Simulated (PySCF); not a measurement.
A side-by-side comparison of computed properties.

First species: C5H8Cl2Si.
Z-matrix (Å and degrees, GFN2-xTB geometry), rows numbered from 1:
```
Si
C   1  1.9139
C   2  1.4998  1  112.19
Cl  3  1.7877  2  110.34  1   -56.19
C   3  1.4871  2  120.13  1    86.71
C   5  1.4917  3   97.43  2   159.32
Cl  6  1.7560  5  116.89  3  -155.40
C   3  1.4890  2  121.16  1   158.94
H   1  1.4644  2  106.56  3  -161.19
H   1  1.4586  2  110.31  3    79.39
H   1  1.4621  2  107.97  3   -42.50
H   2  1.0908  1  110.57  3   120.98
H   2  1.0909  1  109.66  3  -121.31
H   5  1.0691  3  131.75  8  -124.25
H   6  1.0830  5  121.56  8   111.02
H   8  1.0693  3  131.91  5   124.36
```

Second species: C7H6S.
SMILES: `CC#CC1=CC=CS1`

Levels: wB97X-D/def2-SVPD for dipole moment, HOMO energy, LUMO energy, HOMO–LUMO gap, static isotropic polarisability and electronic spatial extent ⟨r²⟩ about the centre of nuclear charge; TDDFT wB97X-D/def2-SVPD for lowest singlet excitation; TDA wB97X-D/def2-SVPD for lowest triplet excitation (Tamm–Dancoff); GFN2-xTB for rotational constant A and rotational constant C. Geometries: GFN2-xTB. Each species is one conformer at its optimised geometry, gas phase, non-relativistic unless stated. Electronic properties by PySCF.

The conformers computed, where there is a choice (atom-mapped SMILES and torsion angles):
- `[SiH3:1][CH2:2][C@@:3]1([Cl:4])[C@@H:5]2[C@@H:6]([Cl:7])[C@H:8]12`: Si1–C2–C3–Cl4 -56°

Values for the first species:

| Item | Value |
| --- | --- |
| Dipole moment | 2.26 D |
| HOMO energy | -9.97 eV |
| LUMO energy | 1.86 eV |
| HOMO–LUMO gap | 11.83 eV |
| Lowest singlet excitation | 7.26 eV |
| Lowest triplet excitation (Tamm–Dancoff) | 6.68 eV |
| Static isotropic polarisability | 107.8 au |
| Electronic spatial extent ⟨r²⟩ about the centre of nuclear charge | 2051 bohr² |
| Rotational constant A | 2.646 GHz |
| Rotational constant C | 0.528 GHz |

Estimate the same properties for the second species, and the change in each.

| property | first | second | second less first |
| --- | --- | --- | --- |
| dipole moment | 2.26 D | 0.74 D | -1.52 D |
| HOMO energy | -9.97 eV | -7.99 eV | +1.98 eV |
| LUMO energy | 1.86 eV | 0.68 eV | -1.18 eV |
| HOMO–LUMO gap | 11.83 eV | 8.67 eV | -3.16 eV |
| lowest singlet excitation | 7.26 eV | 4.82 eV | -2.44 eV |
| lowest triplet excitation (Tamm–Dancoff) | 6.68 eV | 3.21 eV | -3.47 eV |
| static isotropic polarisability | 107.8 au | 104.2 au | -3.6 au |
| electronic spatial extent ⟨r²⟩ about the centre of nuclear charge | 2051 bohr² | 1412 bohr² | -639 bohr² |
| rotational constant A | 2.646 GHz | 5.215 GHz | +2.569 GHz |
| rotational constant C | 0.528 GHz | 0.792 GHz | +0.264 GHz |

On the first: A dipole of 2.26 D is allowed in C1, and pure rotational transitions are dipole-allowed. The vertical singlet–triplet gap S1 − T1 is 0.58 eV (TDDFT singlet less Tamm–Dancoff triplet; S1: HOMO→LUMO, weight 0.32, beside HOMO→LUMO+1, weight 0.20; T1: HOMO→LUMO, weight 0.23, beside HOMO→LUMO+1, weight 0.17).

On the second: No computed singlet falls in the visible range (750 to 380 nm, 1.65 to 3.26 eV); S1 lies 1.56 eV above its blue end. S1 lies 3.85 eV below the HOMO–LUMO gap; its leading configuration is HOMO→LUMO, weight 0.92.

Of two timed runs behind this (TDDFT wB97X-D/def2-SVPD; inputs of 14 to 16 atoms), the shorter needed 32 s of wall time and the longer 2.1 min, on one thread of Arm Neoverse N1 (where recorded). Some hosts were shared, so the times are rough.
